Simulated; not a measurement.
The numbers below are computed, except where a source is named.
Species: Rb3+. Configuration: [Ar] 3d10 4s2 4p4.

Level of theory: scalar-relativistic Kohn-Sham, r2SCAN, spin-unpolarised, spherical densities, finite nucleus; meta-GGA in the generalised Kohn-Sham scheme; Fermi nuclear charge, rms radius 4.2036 fm (a radial shooting solver on a logarithmic mesh with Libxc functionals).

Energy parts (eV):
| part | energy |
|---|---|
| total | -81062.874 |
| kinetic | 83026.749 |
| electron-nucleus | -194175.167 |
| Hartree | 32806.946 |
| exchange-correlation | -2721.403 |

Orbitals (lengths in bohr, moments of r in powers of bohr):
orbital	occ.	eigenvalue (eV)	<r^4>	<r>
1s	2	-15107.47	0.00001237	0.04030
2s	2	-2059.566	0.002397	0.1777
2p	6	-1827.653	0.001735	0.1551
3s	2	-340.5661	0.1393	0.5091
3p	6	-265.2861	0.1633	0.5175
3d	10	-141.2589	0.2327	0.5236
4s	2	-65.0831	7.348	1.397
4p	4	-47.1880	12.17	1.570
4d	0	-22.3815	48.67	2.146
5s	0	-19.1926	227.8	3.335

The highest occupied level is 4p at -47.188 eV. For comparison, the ionisation energy in NIST's Atomic Spectra Database is 52.2 eV (semi-empirical). In exact Kohn-Sham theory the highest level is minus the ionisation energy, but local and semilocal functionals leave it too shallow, through self-interaction and a potential that decays too fast; potentials with the right tail come closer. Summed over all electrons, <r^2> = 21.71 bohr^2, which gives a Langevin (diamagnetic) susceptibility term of -17.2 x 10^-6 cm^3/mol. The electron density at the nucleus is 5.577e+04 e/bohr^3 (large components only). The density falls to 0.001 e/bohr^3 at r = 3.20 bohr.

Beside tabulated values, note that spin-unpolarised runs miss the spin-polarisation part of the exchange energy of open shells.

Time and hardware: the calculation behind this needed 0.13 s on one thread (processor not recorded).
